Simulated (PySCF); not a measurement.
Stepwise substitution at one centre (Sn NH2-C2H5). Isolated molecules, 0 K electronic values unless said otherwise. One relaxed conformer stands for each flexible species; it need not be the lowest. Strings in code marks are SMILES.

Method: PySCF with PBE-D3(BJ)/def2-TZVP // r2SCAN-D4/def2-SVP. Excitations are Tamm–Dancoff values on a coarser integration grid. The basis has no diffuse functions, so Rydberg states are missing or too high.

| species | LUMO (eV) | HOMO–LUMO gap (eV) | S1 excitation (TDA) (eV) | S1 oscillator strength |
|---|---|---|---|---|
| 1 of 4 NH2 replaced by C2H5 | -1.06 | 4.50 | 4.73 | [?] |
| 2 of 4 NH2 replaced by C2H5 (`[CH2]([Sn]([NH2])([CH2]C)[NH2])C`) | [?] | 4.62 | 4.88 | 0.077 |
| 4 of 4 NH2 replaced by C2H5 | [?] | 5.64 | 5.77 | 0.020 |

Problem. Some entries are withheld; supply them.

Solution. 
- 1 of 4 NH2 replaced by C2H5, S1 oscillator strength: 0.035
- 2 of 4 NH2 replaced by C2H5 (`[CH2]([Sn]([NH2])([CH2]C)[NH2])C`), LUMO (eV): -0.81
- 4 of 4 NH2 replaced by C2H5, LUMO (eV): -0.23
